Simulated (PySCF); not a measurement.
A side-by-side comparison of computed properties.

First species: C₇H₁₀O.
SMILES: `O=C[C@H]1[C@@H]2CC[C@H]1C2`

Second species: C7H10O.
Z-matrix (Å and degrees, GFN2-xTB geometry), rows numbered from 1:
```
C 
C   1  1.3196
C   2  1.5016  1  124.67
C   3  1.5058  2  110.96  1  -129.59
C   4  1.3318  3  121.92  2  -102.63
C   4  1.4923  3  120.10  2    75.62
C   6  1.5066  4  117.07  3     6.53
O   6  1.2107  4  121.34  3  -173.75
H   1  1.0785  2  121.93  3     0.18
H   1  1.0765  2  121.94  3  -179.14
H   2  1.0822  1  120.52  3   179.58
H   3  1.0941  2  108.15  1   111.77
H   3  1.0906  2  110.03  1    -6.07
H   5  1.0774  4  120.14  3   178.60
H   5  1.0771  4  122.63  3    -1.53
H   7  1.0869  6  109.28  4  -177.81
H   7  1.0884  6  110.02  4    62.36
H   7  1.0875  6  110.12  4   -57.19
```

Levels: PBE0/def2-SVPD for HOMO energy, LUMO energy, HOMO–LUMO gap and static isotropic polarisability; TDDFT PBE0/def2-SVPD for lowest singlet excitation; TDA PBE0/def2-SVPD for lowest triplet excitation (Tamm–Dancoff). Geometries: GFN2-xTB. All species are isolated and taken at one optimised geometry, non-relativistic unless stated. Electronic properties by PySCF.

The conformers computed, where there is a choice (atom-mapped SMILES and torsion angles):
- `[CH2:1]=[CH:2][CH2:3][C:4](=[CH2:5])[C:6]([CH3:7])=[O:8]`: C1–C2–C3–C4 -130°, C2–C3–C4–C5 -103°, C3–C4–C6–C7 7°

The conformers of `O=C[C@H]1[C@@H]2CC[C@H]1C2` aren't listed.

Values for the first species:

```
HOMO energy                              : -7.29 eV
LUMO energy                              : -0.74 eV
HOMO–LUMO gap                            : 6.55 eV
Lowest singlet excitation                : 4.23 eV
Lowest triplet excitation (Tamm–Dancoff) : 3.59 eV
Static isotropic polarisability          : 78.8 au
```

Q: Estimate the same properties for the second species, and the change in each.

A: 
```
                                property     first    second  second less first
                             HOMO energy  -7.29 eV  -7.29 eV            0.00 eV
                             LUMO energy  -0.74 eV  -1.71 eV           -0.97 eV
                           HOMO–LUMO gap   6.55 eV   5.58 eV           -0.97 eV
               lowest singlet excitation   4.23 eV   3.66 eV           -0.57 eV
lowest triplet excitation (Tamm–Dancoff)   3.59 eV   3.17 eV           -0.42 eV
         static isotropic polarisability   78.8 au   86.7 au            +7.9 au
```

On the first: The 6 singlets span 4.23 to 7.43 eV, and their oscillator strengths add up to 0.29. The vertical singlet–triplet gap S1 − T1 is 0.64 eV (TDDFT singlet less Tamm–Dancoff triplet; S1: HOMO→LUMO, weight 0.98; T1: HOMO→LUMO, weight 0.97).

On the second: The principal polarisabilities are 65.5, 85.6 and 109.0 au; their mean is the isotropic value. S1 lies 1.92 eV below the HOMO–LUMO gap; its leading configuration is HOMO→LUMO, weight 0.95.

Cost: of two timed runs behind this (TDDFT PBE0/def2-SVPD; inputs of 18 atoms), the shorter took 23 s of wall time and the longer 52 s, on one thread of AMD EPYC 9R45 or Intel Xeon Platinum 8488C. The hosts were shared with other jobs.
